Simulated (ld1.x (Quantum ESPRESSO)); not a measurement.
**Configuration tests for nickel (ultrasoft)**

nickel (Ni), ultrasoft, made with ld1.x (Quantum ESPRESSO) 7.5 (LDA (PZ), scalar-relativistic). Core [Ne], reference 3s2 3p6 3d8.5 4s1.5 4p0. Waves: 3s (bound): rcut 1.00, rcutus 1.05 bohr; 4s (bound): rcut 1.00, rcutus 1.05 bohr; 3p (bound): rcut 1.35, rcutus 1.50 bohr; 4p (bound, empty): rcut 1.35, rcutus 1.50 bohr; 3d (bound): rcut 0.95, rcutus 1.05 bohr; 3d channel at 2.45 Ry: rcut 0.95, rcutus 1.05 bohr. Local part: all-electron potential smoothed inside 0.90 bohr (lloc = -2). Core correction: a·sin(br)/r model core, default radius (core density twice the valence density). Augmentation charge: PSQ, inside the norm-conserving radii.

Energies are relative to the spin-unpolarised reference configuration 3s2 3p6 3d8.5 4s1.5 4p0; without spin polarisation the order of configurations can differ from experiment. Spin-polarised rows fill each open shell by Hund’s rule, majority spin first. The frozen-core shift is the all-electron ΔE with the core orbitals held at their reference shape minus the fully relaxed ΔE.

Its overlap operator is not positive definite in a basis up to 400 Ry (lowest eigenvalue p -6.23), so the file is unfit for use: the generalised eigenproblem breaks down once the basis is large enough, and its test numbers describe a broken file.

```csv
valence configuration,charge,ΔE all-electron (eV),error AE − PS (meV),frozen-core shift (meV)
3s2 3p6 3d8 4s2 4p0,0,1.201,-19,-1.7
3s2 3p6 3d8 4s1 4p0,+1,10.802,-13,-0.7
3s2 3p6 3d8 4s0 4p0,+2,28.461,-9.9,+1.0
3s2 3p6 3d7 4s0 4p0,+3,66.259,-323,-2.1
3s2 3p6 3d9 4s1 4p0,0,-0.428,-12,+1.4
3s2 3p6 3d7 4s2 4p1,0,11.857,+256,-5.4
3s2 3p6 3d9 4s0 4p0,+1,7.764,-30,+3.0
3s2 3p6 3d8.5 4s1.5 4p0 (spin-polarised),0,-0.593,-12,+0.7
3s2 3p6 3d8 4s2 4p0 (spin-polarised),0,0.289,-43,-0.2
```

These tests converged, but a pseudo level misses the all-electron one widely, so the file describes the atom poorly there or has found another state: 3s2 3p6 3d7 4s0 4p0: empty 4p by 6.4 eV (a node warning on the way). A variational frozen-core shift is positive and of second order in the change. This column holds negative values, so the frozen-core run of ld1.x carries numerical noise or an error of first order here, and the column gives no more than the rough size of the effect.

The ghost test of this file was not conclusive.

The calculation behind this took 11 s of wall time on one thread (processor not recorded).
